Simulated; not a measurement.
Species: the hassium ion Hs2+. Configuration: [Rn] 5f14 6d4.5 7s1 7p0.5 (fractional occupations, a model configuration). All-electron calculation, scalar-relativistic Kohn-Sham, PBE, spin-polarised, spherical densities, finite nucleus; open shells are filled with parallel spins first (spin-orbit coupling, left out, can overturn this in heavy ions); Fermi nuclear charge, rms radius 5.97 fm (estimated from 0.836 A^(1/3) + 0.57 fm). Program: a radial shooting solver on a logarithmic mesh with Libxc functionals.

Local quantities along the radius. ELF = 1/(1 + alpha^2) is the electron localisation function; alpha = (tau - tau_W)/tau_unif compares the Pauli kinetic energy density with that of the uniform gas (summed over spins). tau is taken from the large components.

```
   r/bohr * ELF (the largest magnitude, 1, reaches the edge; | marks zero)
0.0008711 |                                                      *
   0.0012 |                                                      *
 0.001652 |                                                      *
 0.002275 |                                                      *
 0.003108 |                                                      *
  0.00428 |                                                     *
 0.005894 |                                                   *
 0.008117 |                                           *
  0.01109 |                         *
  0.01527 |                  *
  0.02103 |                            *
  0.02896 |                                        *
  0.03957 |                                    *
  0.05449 |                   *
  0.07504 |                           *
   0.1033 |                                     *
   0.1412 |                     *
   0.1944 |                           *
   0.2677 |                                     *
   0.3687 |                *
   0.5037 |                              *
   0.6937 |                               *
   0.9553 |                        *
    1.315 |                            *
    1.797 |                          *
    2.475 |                         *
    3.408 |                *
    4.694 |   *
    6.412 *
    8.831 *
```

On this mesh the ELF has minima near r = 0.015, 0.064, 0.17, 0.37, 0.96 bohr, which separate the shells, and maxima near 0.034 (0.75), 0.10 (0.69), 0.27 (0.69), 0.59 (0.65), 1.3 (0.53).

Run time: the run behind this took 0.38 s on one thread (processor not recorded).
